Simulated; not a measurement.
`O[SiH]([SiH3])[GaH2]` + `[OH][AlH2]` → `O[SiH]([SiH3])[O][AlH2]` + `[GaH3]` at 700 K and 1 bar (cleavage of the Si–Ga bond).

Isolated molecules relaxed with PBE0-D4/def2-TZVP; ΔE leaves out vibrations. CCSD(T)/CBS is the MP2 limit (def2-TZVPP, def2-QZVPP) plus CCSD(T) − MP2 in def2-TZVPP, frozen cores. This one scheme is used for every species. For Ga outer-core shells are correlated without core-valence functions, which leaves a few kJ/mol of doubt a bond. Scalar relativity is left out up to krypton. One conformer a species, not always the lowest.

| species | CCSD(T)/CBS energy (Eh) | H − E (kJ/mol) | S (J/(mol·K)) |
| --- | --- | --- | --- |
| `O[SiH]([SiH3])[GaH2]` | -2581.49785 | 254.6 | 538.1 |
| `[OH][AlH2]` | -319.03157 | 111.2 | 312.7 |
| `O[SiH]([SiH3])[O][AlH2]` | -974.86715 | 276.7 | 580.2 |
| `[GaH3]` | -1925.70545 | 80.8 | 262.3 |

H − E and S are ideal-gas, rigid-rotor, harmonic terms from PBE0-D4/def2-TZVP, for one conformer and one mirror image of each species. 1 Eh = 2625.50 kJ/mol, R = 8.31446 J/(mol·K).

Task: By hand: ΔE, ΔH, ΔS and ΔG.

Result: ΔE = (-974.86715) + (-1925.70545) − (-2581.49785) − (-319.03157) = -0.04318 Eh = -113.4 kJ/mol. Δ(H − E) = 276.7 + 80.8 − 254.6 − 111.2 = -8.3, so ΔH = -121.7 kJ/mol. ΔS = 580.2 + 262.3 − 538.1 − 312.7 = -8.3 J/(mol·K). ΔG = -121.7 − 700 × (-8.3)/1000 = -115.9 kJ/mol.

Task: By hand: the equilibrium constant, and the temperature at which ΔG would vanish if ΔH and ΔS stayed fixed.

Result: log₁₀ K = −ΔG/(RT ln 10) = 8.6. ΔG = 0 at ΔH/ΔS = 14663 K, far beyond where these terms or the molecules hold.

The number of gas molecules stays the same, so ΔS is small and ΔH decides. A doubt of 5 kJ/mol in ΔE shifts log₁₀ K by 0.4 here. Other conformers and mirror images would add mixing entropy, several J/(mol·K) or more a flexible species. Modes under 60 cm⁻¹, often nearly free rotors, make the harmonic entropy too high. These are equilibria of isolated gas molecules and say nothing of rates. Largest T1 diagnostic: 0.014 (customary marks: 0.02 for closed shells, 0.045 for open ones).

Wall-clock times of runs on species here (4 to 12 atoms): PBE0-D4/def2-TZVPP single point (4 runs), 0.7 to 4.4 s each on 2 to 4 threads; MP2/def2-QZVPP single point (2 runs), 27 to 30 s each on 4 threads; PBE0-D4/def2-TZVP relaxation (4 runs), 2.3 to 62 s each on 2 to 4 threads; CCSD(T)/def2-QZVPP single point (2 runs), 29 to 30 s each on 2 threads; PBE0-D4/def2-TZVP vibrational analysis (4 runs), 14 s to 3.4 min each on 2 to 4 threads; CCSD(T)/def2-TZVPP single point (4 runs), 2.8 s to 4 min each on 2 to 4 threads. They ran on Arm Neoverse V1 or Arm Neoverse V2 (where recorded). Some hosts were shared with other jobs. The program was a development build.
